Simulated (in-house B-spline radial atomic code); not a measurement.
A calculation on Ac6+: its settings, and results tabulated from the run. All numbers are computed (scalar-relativistic (X2C) B3LYP, spin-polarised, spherical fractional occupations, exact exchange averaged over the configuration; Fermi nucleus of rms radius 5.66974 fm) with a radial B-spline atomic code at the basis-set limit, not measured.

Command:
```bash
python run_scf.py task.json out
```
Settings (nuclear radius in fm, mass in u):
```
Z                89
configuration    [Xe] 4f14 5d10 6s2 6p3
hamiltonian      x2c
method           b3lyp
spin_polarised   True
nucleus          fermi
rms_radius       5.66974
atomic_mass      227.02775
speed_of_light   137.035999084
exact_exchange   averaged over the configuration
```

Output (hartree, bohr):
```
 radial grid: 68 intervals, B-splines of order 8, outer radius 28.6567 bohr

 iter        energy (Eh)    residual
    1      -25695.415182    1.23e+00
    2      -25702.704061    3.20e-01
    3      -25704.378746    8.29e-02
    4      -25704.485303    2.81e-02
    5      -25704.496977    9.86e-03
    6      -25704.498436    1.11e-03
    7      -25704.498454    4.98e-04
    8      -25704.498458    1.29e-05
    9      -25704.498458    8.65e-07

 total energy                    -25704.49846
 kinetic                           30964.7993
 electron-nucleus                 -65707.4439
 Hartree                            9493.2847
 exact exchange                      -89.5963
 exchange-correlation               -365.5423

 orbital      occ     eigenvalue          <r>       <r^2>       <1/r>       r_max
 1s up      1.000     -3924.2122    0.0134101 0.000258384     132.398    0.007556
 1s down    1.000     -3924.2060    0.0134101 0.000258383     132.398    0.007556
 2s up      1.000      -727.4787    0.0592151  0.00422626     31.5298     0.05058
 2s down    1.000      -727.4759     0.059215  0.00422625     31.5298     0.05058
 2p up      3.000      -615.8900    0.0548274   0.0036999     23.6967      0.0422
 2p down    3.000      -615.8848    0.0548276  0.00369993     23.6966      0.0422
 3s up      1.000      -183.8289     0.154587   0.0275039     11.1794      0.1437
 3s down    1.000      -183.8246     0.154587   0.0275039     11.1793      0.1437
 3p up      3.000      -152.3188     0.157608   0.0289396       9.136      0.1449
 3p down    3.000      -152.3134     0.157609     0.02894     9.13585      0.1449
 3d up      5.000      -121.5780     0.144154   0.0243084     8.31074      0.1186
 3d down    5.000      -121.5743     0.144154   0.0243082     8.31074      0.1186
 4s up      1.000       -47.7746     0.337647    0.128823     4.68683       0.321
 4s down    1.000       -47.7668      0.33765    0.128823     4.68659       0.321
 4p up      3.000       -37.3623     0.360896    0.148088     3.95983        0.34
 4p down    3.000       -37.3539     0.360898    0.148086     3.95963      0.3401
 4d up      5.000       -25.8178     0.377179    0.163901     3.51974      0.3449
 4d down    5.000       -25.8109     0.377136     0.16386     3.52007       0.345
 5s up      1.000       -12.1896      0.71503    0.571506     2.01577      0.6752
 5s down    1.000       -12.1695     0.715263    0.571794     2.01462      0.6755
 5p up      3.000        -8.9951     0.801114     0.72031     1.70073      0.7461
 5p down    3.000        -8.9751     0.800902    0.719566     1.70017      0.7466
 4f up      7.000       -13.6425     0.378717    0.168691      3.1532      0.3023
 4f down    7.000       -13.6359     0.378646    0.168623     3.15365      0.3023
 5d up      5.000        -5.3520     0.955199     1.03543      1.3805       0.856
 5d down    5.000        -5.3272     0.949813     1.02244      1.3873      0.8552
 6s up      1.000        -3.7763      1.53556     2.61549    0.870057       1.442
 6s down    1.000        -3.6424      1.52765      2.5943    0.879484       1.431
 6p up      3.000        -2.9056      1.77674     3.50372    0.730404       1.664

 Slater integrals (Eh)
   F0(6s up,6s up)               0.584725
   F0(6s up,6s down)             0.586186
   F0(6s up,6p up)               0.538947
   G1(6s up,6p up)               0.349302
   F0(6s down,6s down)           0.587674
   F0(6s down,6p up)             0.539917
   F0(6p up,6p up)               0.505409
   F2(6p up,6p up)               0.280252
```

Run time, properties included: 0.58 s on 1 thread of AMD EPYC 7R13 Processor, on a shared host.

One-electron X2C: radii and densities carry no picture-change correction, so inner-shell <1/r> comes out high (for 1s by about 2 % at Z = 33, 5 % at 54, 10 % at 75, 30 % at 118) and <r> low.
